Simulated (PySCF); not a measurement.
# Computed vibrations of Ho(CH3)3

Ho(CH3)3 (singlet in the valence; each metal's 4f electrons, 10 of them, lie in its core potential, out of spins and levels). PySCF 2.14.0, RKS PBE0, Ho lcecp-1-SVP with ECP56, C def2-SVP, H def2-SVP; non-relativistic Hamiltonian with scalar-relativistic core potentials where named; density fitting; no spin-orbit coupling. Central differences of gradients.

```xyz
13

Ho    0.0000    0.0000    0.0000
C     2.3787   -0.0125    0.0000
H     2.8088    0.5122   -0.8777
H     2.8088    0.5122    0.8777
H     2.8329   -1.0226    0.0000
C    -1.1786    2.0663    0.0000
H    -1.8480    2.1764   -0.8777
H    -1.8480    2.1764    0.8777
H    -0.5309    2.9647    0.0000
C    -1.2002   -2.0538    0.0000
H    -0.9608   -2.6885   -0.8777
H    -0.9608   -2.6885    0.8777
H    -2.3020   -1.9421    0.0000
```

Run from Python with OMP_NUM_THREADS=2. Where DIIS fails, smearing, a level shift and second-order steps follow.
It took 2.3 min on 2 threads of Arm Neoverse V1 (shared host).

**Question.** What are the harmonic wavenumbers and infrared intensities?

**Answer.** Modes are labelled in C3h; negative numbers are unstable modes, those under 60 cm⁻¹ near the noise; a finer grid moves soft modes by up to 10 cm⁻¹.
| cm⁻¹ | km/mol | symmetry |
| --- | --- | --- |
| -76 | – | a'' |
| -61 | – | e'' |
| -61 | – | e'' |
| -50 | – | a'' |
| 97 | 0.6 | e' |
| 97 | 0.6 | e' |
| 346 | 0.0 | a' |
| 350 | 0.0 | e'' |
| 350 | 0.0 | e'' |
| 362 | 160.2 | a'' |
| 393 | 44.8 | e' |
| 393 | 44.8 | e' |
| 426 | 0.0 | a' |
| 495 | 93.5 | e' |
| 495 | 93.5 | e' |
| 1154 | 27.0 | e' |
| 1154 | 27.0 | e' |
| 1156 | 0.0 | a' |
| 1405 | 3.8 | e' |
| 1405 | 3.8 | e' |
| 1405 | 0.0 | a' |
| 1407 | 1.8 | a'' |
| 1409 | 0.0 | e'' |
| 1409 | 0.0 | e'' |
| 2989 | 10.3 | e' |
| 2989 | 10.3 | e' |
| 2991 | 0.0 | a' |
| 3071 | 0.0 | e'' |
| 3071 | 0.0 | e'' |
| 3072 | 67.7 | a'' |
| 3088 | 0.0 | a' |
| 3089 | 29.2 | e' |
| 3089 | 29.2 | e' |

**Question.** Is this a minimum?

**Answer.** No: 4 unstable; the lowest moves the atoms so:
```
Ho   0.00  0.00 -0.03
C    0.00  0.00  0.11
H    0.02 -0.27 -0.04
H   -0.02  0.27 -0.04
H    0.00  0.00  0.42
C    0.00  0.00  0.11
H    0.22  0.15 -0.04
H   -0.22 -0.15 -0.04
H    0.00  0.00  0.42
C    0.00  0.00  0.11
H   -0.24  0.12 -0.04
H    0.24 -0.12 -0.04
H    0.00  0.00  0.42
```

An lcecp potential fixes the number of 4f electrons, so in runs with it no electron can move into or out of that shell.
